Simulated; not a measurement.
Species: the fermium ion Fm2+. Configuration: [Rn] 5f12.

All-electron calculation, scalar-relativistic Kohn-Sham, PBE, spin-polarised, spherical densities, point nucleus; open shells are filled with parallel spins first (spin-orbit coupling, left out, can overturn this in heavy ions); hard spherical wall at 2.5 bohr. Program: a radial shooting solver on a logarithmic mesh with Libxc functionals.

Energy parts (hartree):
part                       energy
total                 -34730.3195
kinetic                42704.5924
electron-nucleus      -89667.7990
Hartree                12784.9901
exchange-correlation    -552.1029

Orbitals (lengths in bohr, moments of r in powers of bohr):
| orbital | occ. | eigenvalue (hartree) | <1/r> |
|---|---|---|---|
| 1s up | 1 | -5254.654 | 145.0 |
| 1s down | 1 | -5254.654 | 145.0 |
| 2s up | 1 | -1015.072 | 34.17 |
| 2s down | 1 | -1015.072 | 34.17 |
| 2p up | 3 | -813.4973 | 26.91 |
| 2p down | 3 | -813.4969 | 26.91 |
| 3s up | 1 | -262.6707 | 12.46 |
| 3s down | 1 | -262.6604 | 12.46 |
| 3p up | 3 | -207.8516 | 10.45 |
| 3p down | 3 | -207.8405 | 10.45 |
| 3d up | 5 | -166.8037 | 9.592 |
| 3d down | 5 | -166.7950 | 9.593 |
| 4s up | 1 | -69.84310 | 5.454 |
| 4s down | 1 | -69.83652 | 5.453 |
| 4p up | 3 | -52.03246 | 4.665 |
| 4p down | 3 | -52.02712 | 4.665 |
| 4d up | 5 | -36.39478 | 4.207 |
| 4d down | 5 | -36.38877 | 4.207 |
| 4f up | 7 | -20.57800 | 3.868 |
| 4f down | 7 | -20.56821 | 3.868 |
| 5s up | 1 | -15.88370 | 2.518 |
| 5s down | 1 | -15.85319 | 2.520 |
| 5p up | 3 | -10.20319 | 2.128 |
| 5p down | 3 | -10.16407 | 2.131 |
| 5d up | 5 | -4.88430 | 1.779 |
| 5d down | 5 | -4.83927 | 1.781 |
| 5f up | 7 | -0.09399 | 1.250 |
| 5f down | 5 | -0.04984 | 1.248 |
| 6s up | 1 | -2.20883 | 1.071 |
| 6s down | 1 | -2.17035 | 1.068 |
| 6p up | 3 | -0.80795 | 0.9091 |
| 6p down | 3 | -0.77740 | 0.9066 |
| 6d up | 0 | 0.73115 | 0.8318 |
| 6d down | 0 | 0.75528 | 0.8303 |
| 7s up | 0 | 1.93341 | 0.9129 |
| 7s down | 0 | 1.95829 | 0.9136 |
| 7p up | 0 | 3.35278 | 0.9454 |
| 7p down | 0 | 3.37888 | 0.9458 |

The highest occupied level is 5f down at -1.356 eV. The pressure on the wall is 2670 GPa. Summed over all electrons, <r^2> = 44.51 bohr^2, which gives a Langevin (diamagnetic) susceptibility term of -35.2 x 10^-6 cm^3/mol. The density falls to 0.001 e/bohr^3 at r = 2.43 bohr. Spin moment in Bohr magnetons: 2.

The run behind this took 0.38 s of wall time on one thread (processor not recorded).
